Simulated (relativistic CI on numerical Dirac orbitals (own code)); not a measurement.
One change at a time: Bk90+

Base calculation: Dirac-Coulomb-Breit CI, separate exchange-only KLI orbitals for each configuration, model QED, unscaled Slater integrals.

Configuration list (outside the closed core 1s2): 2s2.2p3, 2s.2p4, 2p5, 2s2.2p2.3s, 2s2.2p2.3p, 2p4.3s, 2s2.2p2.3d, 2p4.3p, 2p4.3d, 2s.2p3.3s, 2s.2p3.3p, 2s.2p3.3d, 2s2.2p2.4s, 2s2.2p2.4p, 2s2.2p2.4d, 2s2.2p2.4f, 2s2.2p.3s2, 2s2.2p.3s.3p, 2s2.2p.3s.3d, 2s2.2p2.5s, 2s2.2p.3p2, 2s2.2p2.5p, 2s2.2p2.5d, 2s2.2p2.5f, 2s2.2p2.5g, 2s2.2p.3p.3d, 2s.2p3.4s, 2s.2p2.3s2, 2s.2p3.4p, 2s2.2p.3d2, 2s.2p3.4d, 2s.2p3.4f, 2s.2p2.3s.3p, 2s.2p2.3s.3d, 2s.2p2.3p2, 2s.2p2.3p.3d. Levels of other configurations are missing.

Variants: (1) P86 correlation estimate; (2) QED terms removed; (3) Breit term removed. Shifts of the energy above 2s2.2p3 2P°_3/2, in eV, for the lowest level and the first level of each name with at least 55 % of one term (blank where a level changes its place among those of its configuration and J or its character, or is not in the variant):

```csv
Level,Base,Δ(1),Δ(2),Δ(3)
2s2.2p3 2P°_3/2,0.0,0.0,0.0,0.0
2s2.2p3 4S°_3/2,5150.0,0.0,+0.7,+57.3
2s2.2p3 2D°_5/2,5169.5,0.0,+0.7,+81.0
2s2.2p3 2P°_1/2,5256.1,0.0,+0.7,+50.2
2s.2p4 4P_5/2,5700.6,-0.1,+46.2,+23.0
2s.2p4 2S_1/2,5860.9,-0.1,+46.3,-3.0
2s.2p4 4P_3/2,10901.1,-0.1,+47.0,+63.9
2s.2p4 2D_5/2,10944.1,-0.1,+47.0,+91.1
2s.2p4 2P_1/2,11056.9,-0.1,+47.1,+63.1
2s.2p4 2D_3/2,11059.0,-0.1,+47.1,+75.9
2p5 2P°_3/2,11667.0,-0.2,+92.3,+18.0
2p5 2P°_1/2,16870.4,-0.2,+93.6,+74.9
2s2.2p2.3s 4P_3/2,20059.4,+1.3,-4.2,+85.9
2s2.2p2.3s 2P_1/2,20074.2,+1.3,-4.3,+86.4
2s2.2p2.3s 2D_5/2,20076.0,+1.3,-4.2,+106.8
2s2.2p2.3s 2D_3/2,20087.6,+1.3,-4.2,+103.2
2s2.2p2.3p 2F°_7/2,21758.9,+1.3,+8.9,+111.7
2s2.2p2.3p 2D°_5/2,21803.0,+1.3,+8.9,+106.4
2s2.2p2.3d 4D_1/2,21901.7,+1.2,+12.3,+85.4
2s2.2p2.3d 2G_7/2,21904.0,+1.2,+12.3,+115.3
2s2.2p2.3d 2G_9/2,22241.6,+1.2,+11.6,+119.2
2s2.2p2.3d 2F_7/2,22278.0,+1.2,+9.0,+118.5
```

At this charge energies of transitions that change n are usually good to better than 1 %, and those within a shell (Δn = 0) to a few per cent.

Ionisation energy from the two ground configurations alone: base 29781.9 eV; QED terms removed 29793.6 eV; Breit term removed 29819.5 eV. The NIST ASD value (theoretical) is 29800 eV.

LS names give the leading component of a level, which can be under half, so a name can repeat, a term be missing and a line seem to break the LS rules.

Cost: 4 timed runs behind this took 0.97 to 2.4 s of wall time each, on one thread (processor not recorded).
